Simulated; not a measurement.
Pm2+, configuration [Kr] 4d10 4f5 5s2 5p5 5f1 (not the ground configuration).

Method: Dirac Kohn-Sham, LDA (Slater exchange, Perdew-Wang correlation), spin-unpolarised, spherical densities, finite nucleus; open shells fill j = l - 1/2 first; Fermi nuclear charge, rms radius 4.962 fm; computed with a radial shooting solver on a logarithmic mesh with Libxc functionals.

Energy parts (eV):
total: -272595.00
kinetic: 294660.50
electron-nucleus: -665941.40
Hartree: 104724.23
exchange-correlation: -6038.32

Orbitals (lengths in bohr, moments of r in powers of bohr; r(max) is where P^2 peaks):
| orbital | occ. | eigenvalue (eV) | <r> | r(max) | <r^4> | small-component weight |
|---|---|---|---|---|---|---|
| 1s1/2 | 2 | -44951.48 | 0.02320 | 0.01480 | 1.421e-06 | 5.12e-02 |
| 2s1/2 | 2 | -7323.843 | 0.09853 | 0.08403 | 0.0002294 | 1.12e-02 |
| 2p1/2 | 2 | -6940.140 | 0.08247 | 0.06371 | 0.0001429 | 1.13e-02 |
| 2p3/2 | 4 | -6380.570 | 0.08899 | 0.06925 | 0.0001827 | 1.05e-02 |
| 3s1/2 | 2 | -1612.352 | 0.2605 | 0.2391 | 0.009130 | 3.50e-03 |
| 3p1/2 | 2 | -1447.348 | 0.2500 | 0.2259 | 0.008381 | 3.44e-03 |
| 3p3/2 | 4 | -1334.877 | 0.2626 | 0.2378 | 0.01008 | 3.23e-03 |
| 3d3/2 | 4 | -1046.832 | 0.2340 | 0.1897 | 0.007480 | 3.12e-03 |
| 3d5/2 | 6 | -1022.427 | 0.2379 | 0.1930 | 0.007921 | 3.06e-03 |
| 4s1/2 | 2 | -336.5977 | 0.5935 | 0.5525 | 0.2308 | 1.10e-03 |
| 4p1/2 | 2 | -273.8357 | 0.6086 | 0.5589 | 0.2669 | 1.03e-03 |
| 4p3/2 | 4 | -249.1734 | 0.6376 | 0.5846 | 0.3212 | 9.54e-04 |
| 4d3/2 | 4 | -145.7350 | 0.6834 | 0.5982 | 0.4815 | 7.97e-04 |
| 4d5/2 | 6 | -141.3577 | 0.6938 | 0.6067 | 0.5113 | 7.77e-04 |
| 5s1/2 | 2 | -62.4320 | 1.421 | 1.283 | 7.535 | 2.39e-04 |
| 5p1/2 | 2 | -45.1714 | 1.583 | 1.399 | 12.11 | 1.93e-04 |
| 5p3/2 | 3 | -41.6217 | 1.665 | 1.471 | 14.81 | 1.75e-04 |
| 4f5/2 | 5 | -23.1039 | 0.9877 | 0.6344 | 4.402 | 4.19e-04 |
| 4f7/2 | 0 | -22.6148 | 1.000 | 0.6397 | 4.662 | 4.11e-04 |
| 5f5/2 | 1 | -6.2732 | 5.674 | 5.103 | 1971 | 1.74e-05 |
| 5f7/2 | 0 | -6.2612 | 5.689 | 5.120 | 1990 | 1.75e-05 |

The highest occupied level is 5f5/2 at -6.273 eV. The configuration is held as typed, so some empty levels lie below it. The density falls to 0.001 e/bohr^3 at r = 4.01 bohr. Summed over all electrons, <r^2> = 72.61 bohr^2, which gives a Langevin (diamagnetic) susceptibility term of -57.5 x 10^-6 cm^3/mol. The electron density at the nucleus is 4.907e+05 e/bohr^3.

Run time: the run behind this took 0.21 s (wall time) on one thread (processor not recorded).
